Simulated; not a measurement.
# Molecular dynamics of C3H10BClSi

Input:

```yaml
crystal:
  periodic: [false, false, false]
  atoms:
    - { symbol: C, position_ang: [0.344472, 1.922297, 1.098478] }
    - { symbol: B, position_ang: [-0.020481, 0.436889, 1.447246] }
    - { symbol: Cl, position_ang: [-0.251248, 0.021003, 3.171033] }
    - { symbol: Si, position_ang: [-0.242826, -0.949831, 0.060267] }
    - { symbol: C, position_ang: [1.378498, -1.185016, -0.837918] }
    - { symbol: C, position_ang: [-1.550602, -0.395083, -1.152734] }
    - { symbol: H, position_ang: [-0.470755, 2.365145, 0.518154] }
    - { symbol: H, position_ang: [1.227471, 1.955151, 0.455427] }
    - { symbol: H, position_ang: [0.52367, 2.553772, 1.967632] }
    - { symbol: H, position_ang: [-0.641495, -2.201214, 0.634814] }
    - { symbol: H, position_ang: [1.278947, -1.915669, -1.638103] }
    - { symbol: H, position_ang: [1.723111, -0.254249, -1.283836] }
    - { symbol: H, position_ang: [2.157907, -1.538356, -0.165828] }
    - { symbol: H, position_ang: [-2.512183, -0.253148, -0.663611] }
    - { symbol: H, position_ang: [-1.277912, 0.546657, -1.62458] }
    - { symbol: H, position_ang: [-1.689373, -1.130848, -1.94224] }
basis:
  gaussian: { orbitals: STO-3G }
hamiltonian:
  xc: { name: BHLYP }
  dispersion: d4
md:
  timestep: 0.5
  n_steps: 150
  ensemble: nvt_langevin
  temperature: 300.0
  initial_velocities: maxwell_boltzmann
  seed: 107880
  friction: 0.02
scf:
  lower_state_search: "off"
```

Launched with:

```bash
$ dft run input.yaml --threads 1 --pin off --max-ram 2048MiB --backend cpu --events-out ev --progress --plain --runs-dir out
```

It starts from a relaxed structure.

Output, in part (step lines, the closing report, with atoms numbered from 0):

```
md step     0: t =     0.00 fs  T =   281.2 K  F+E_penalty+E_count = -24077.65275801 eV  E_kin = 0.581670 eV  (12 SCF iters)
[... lines left out ...]
Total energy: -24077.07020781 eV, -884.8160101126 hartree
Atom 0 at     0.299353     1.875214     0.883772 Å, force     1.617390     1.712037     2.380830 eV/Å
Atom 1 at    -0.004648     0.426269     1.364802 Å, force    -0.603667     0.120982     0.335942 eV/Å
Atom 2 at    -0.242327    -0.025715     3.104881 Å, force     0.339954     0.619259    -0.608714 eV/Å
Atom 3 at    -0.394695    -0.916007     0.053285 Å, force     0.590938    -1.342216    -1.684301 eV/Å
Atom 4 at     1.230942    -1.396796    -0.838078 Å, force    -1.225016    -1.070528    -1.310003 eV/Å
Atom 5 at    -1.638744    -0.262438    -1.241320 Å, force     0.891477     0.411658     0.610557 eV/Å
Atom 6 at    -0.634195     2.453712     0.875777 Å, force     0.012215    -0.160498    -0.161720 eV/Å
Atom 7 at     0.781116     1.975049    -0.097505 Å, force    -0.263730    -0.295574     0.264357 eV/Å
Atom 8 at     0.954845     2.406261     1.660080 Å, force    -1.021009    -0.720170    -1.506590 eV/Å
Atom 9 at    -0.715045    -2.132854     0.746090 Å, force    -0.601520     0.063757    -0.302358 eV/Å
Atom 10 at     1.069362    -1.991534    -1.796474 Å, force     0.051572     1.146362     1.610076 eV/Å
Atom 11 at     1.926183    -0.611527    -1.054945 Å, force     0.049695     0.994613    -0.376518 eV/Å
Atom 12 at     1.783328    -2.040459    -0.185574 Å, force     0.269837    -0.745058     0.599446 eV/Å
Atom 13 at    -2.554881     0.168429    -0.848349 Å, force    -0.433564    -0.858612     0.313745 eV/Å
Atom 14 at    -1.178242     0.627070    -1.655173 Å, force     0.519185    -0.037576    -0.534021 eV/Å
Atom 15 at    -1.820956    -0.964475    -2.060310 Å, force    -0.193755     0.161564     0.369272 eV/Å
Dipole moment:     0.013312     0.213110    -0.384354 e Å
```

The steps, from the saved trajectory:

```
time (fs)  T (K)  potential energy less start (eV)
        0    281                             0.000
      2.5    209                             0.177
        5    152                             0.287
      7.5    174                             0.250
       10    226                             0.157
     12.5    184                             0.265
       15    145                             0.346
     17.5    213                             0.225
       20    207                             0.287
     22.5    142                             0.456
       25    122                             0.553
     27.5    208                             0.414
       30    207                             0.388
     32.5    166                             0.486
       35    179                             0.523
     37.5    188                             0.470
       40    189                             0.430
     42.5    242                             0.370
       45    358                             0.249
     47.5    289                             0.443
       50    265                             0.411
     52.5    258                             0.402
       55    292                             0.373
     57.5    262                             0.501
       60    243                             0.491
     62.5    336                             0.294
       65    355                             0.329
     67.5    329                             0.454
       70    229                             0.644
     72.5    292                             0.468
       75    203                             0.583
```

All steps were run. The mean temperature of the second half is 10 % below the set value. A run of 0.075 ps of so small a system gives no equilibrium averages. Limits of this set-up: minimal basis.

The same pairs are bonded in the first frame and the last. Pairs count as bonded within 1.25 times the sum of covalent radii (0.12 Å more for H–H).

Last frame:

```xyz
16
Properties=species:S:1:pos:R:3
C 0.299 1.875 0.884
B -0.005 0.426 1.365
Cl -0.242 -0.026 3.105
Si -0.395 -0.916 0.053
C 1.231 -1.397 -0.838
C -1.639 -0.262 -1.241
H -0.634 2.454 0.876
H 0.781 1.975 -0.098
H 0.955 2.406 1.660
H -0.715 -2.133 0.746
H 1.069 -1.992 -1.796
H 1.926 -0.612 -1.055
H 1.783 -2.041 -0.186
H -2.555 0.168 -0.848
H -1.178 0.627 -1.655
H -1.821 -0.965 -2.060
```

Time of the run: 5.2 min on 1 thread of Intel(R) Xeon(R) 6975P-C (Granite Rapids), with other jobs on the host, peak memory 0.13 GiB.
